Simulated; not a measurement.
The actinium ion Ac+, 88 electrons, occupied as [Rn] 7s2.

All-electron calculation, Dirac Kohn-Sham, PBE, spin-unpolarised, spherical densities, finite nucleus; Fermi nuclear charge, rms radius 5.6697 fm. Program: a radial shooting solver on a logarithmic mesh with Libxc functionals.

Energy parts (hartree):
total: -25773.2750
kinetic: 31001.8862
electron-nucleus: -65988.7475
Hartree: 9663.7288
exchange-correlation: -450.1425

Orbitals (lengths in bohr, moments of r in powers of bohr; r(max) is where P^2 peaks; r(90%) holds 90 % of the orbital's charge):
\begin{tabular}{lrrrr}
orbital & occ. & eigenvalue (hartree) & r(max) & r(90%) \\ \hline
1s1/2 & 2 & -3923.506 & 0.008617 & 0.0265 \\
2s1/2 & 2 & -723.8188 & 0.05105 & 0.0938 \\
2p1/2 & 2 & -697.7695 & 0.03672 & 0.0815 \\
2p3/2 & 4 & -578.3540 & 0.04527 & 0.0945 \\
3s1/2 & 2 & -180.6588 & 0.1439 & 0.228 \\
3p1/2 & 2 & -168.7012 & 0.1334 & 0.220 \\
3p3/2 & 4 & -141.4352 & 0.1504 & 0.244 \\
3d3/2 & 4 & -122.0557 & 0.1160 & 0.219 \\
3d5/2 & 6 & -116.4295 & 0.1206 & 0.226 \\
4s1/2 & 2 & -45.07136 & 0.3210 & 0.484 \\
4p1/2 & 2 & -39.71619 & 0.3172 & 0.488 \\
4p3/2 & 4 & -32.73217 & 0.3507 & 0.538 \\
4d3/2 & 4 & -24.07902 & 0.3393 & 0.550 \\
4d5/2 & 6 & -22.78397 & 0.3491 & 0.566 \\
4f5/2 & 6 & -11.44598 & 0.3000 & 0.587 \\
4f7/2 & 8 & -11.11981 & 0.3043 & 0.595 \\
5s1/2 & 2 & -9.86194 & 0.6754 & 1.01 \\
5p1/2 & 2 & -7.84341 & 0.6979 & 1.07 \\
5p3/2 & 4 & -6.27747 & 0.7699 & 1.18 \\
5d3/2 & 4 & -3.32576 & 0.8439 & 1.38 \\
5d5/2 & 6 & -3.09898 & 0.8684 & 1.43 \\
6s1/2 & 2 & -1.73992 & 1.465 & 2.27 \\
6p1/2 & 2 & -1.17755 & 1.610 & 2.58 \\
6p3/2 & 4 & -0.92680 & 1.801 & 2.92 \\
7s1/2 & 2 & -0.34003 & 3.558 & 5.63 \\
\end{tabular}

The highest occupied level is 7s1/2 at -9.253 eV. Summed over all electrons, <r^2> = 87.78 bohr^2, which gives a Langevin (diamagnetic) susceptibility term of -69.5 x 10^-6 cm^3/mol. The electron density at the nucleus is 4.846e+06 e/bohr^3.

Time and hardware: the run behind this needed 0.17 s (wall time) on one thread (processor not recorded).
